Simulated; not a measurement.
`[NH2][Zn][SiH2]F` + BH₃ → `[BH2][Zn][NH2]` + `F[SiH3]` at 500 K and 1 bar (formal exchange of groups at a Zn–Si bond).

Program: an electronic-structure code. Geometries: PBE0-D4/def2-TZVP. ΔE: electronic, gas phase. CBS: MP2 limit from def2 TZ/QZ plus the TZ coupled-cluster correction, frozen cores. This one scheme is used for every species. Scalar relativity is left out up to krypton. One conformer a species, not always the lowest.

| species | CCSD(T)/CBS energy (Eh) | H − E (kJ/mol) | S (J/(mol·K)) |
| --- | --- | --- | --- |
| `[NH2][Zn][SiH2]F` | -2224.42760 | 161.3 | 418.2 |
| BH₃ | -26.55200 | 86.8 | 208.8 |
| `[BH2][Zn][NH2]` | -1860.24610 | 151.9 | 362.1 |
| `F[SiH3]` | -390.72345 | 94.1 | 267.5 |

H − E and S are ideal-gas, rigid-rotor, harmonic terms from PBE0-D4/def2-TZVP, for one conformer and one mirror image of each species. 1 Eh = 2625.50 kJ/mol, R = 8.31446 J/(mol·K).

Problem. By hand: ΔE, ΔH, ΔS and ΔG.

Solution. ΔE = (-1860.24610) + (-390.72345) − (-2224.42760) − (-26.55200) = 0.01005 Eh = 26.4 kJ/mol. Δ(H − E) = 151.9 + 94.1 − 161.3 − 86.8 = -2.1, so ΔH = 24.3 kJ/mol. ΔS = 362.1 + 267.5 − 418.2 − 208.8 = 2.6 J/(mol·K). ΔG = 24.3 − 500 × (2.6)/1000 = 23.0 kJ/mol.

Problem. By hand: the equilibrium constant, and the temperature at which ΔG would vanish if ΔH and ΔS stayed fixed.

Solution. log₁₀ K = −ΔG/(RT ln 10) = -2.4. ΔG = 0 at ΔH/ΔS = 9346 K, far beyond where these terms or the molecules hold.

The number of gas molecules stays the same, so ΔS is small and ΔH decides. A doubt of 5 kJ/mol in ΔE shifts log₁₀ K by 0.5 here. Other conformers and mirror images would add mixing entropy, several J/(mol·K) or more a flexible species. These are equilibria of isolated gas molecules and say nothing of rates. Largest T1 diagnostic: 0.016 (customary marks: 0.02 for closed shells, 0.045 for open ones).

Wall-clock times of runs on species here (4 to 8 atoms): PBE0-D4/def2-TZVP relaxation (4 runs), 2 to 37 s each; PBE0-D4/def2-TZVP vibrational analysis (4 runs), 3.5 to 82 s each. They ran on 2 to 4 threads of Arm Neoverse V1 or Arm Neoverse V2 (where recorded). Some hosts were shared, so the times are rough. The program was a development build.
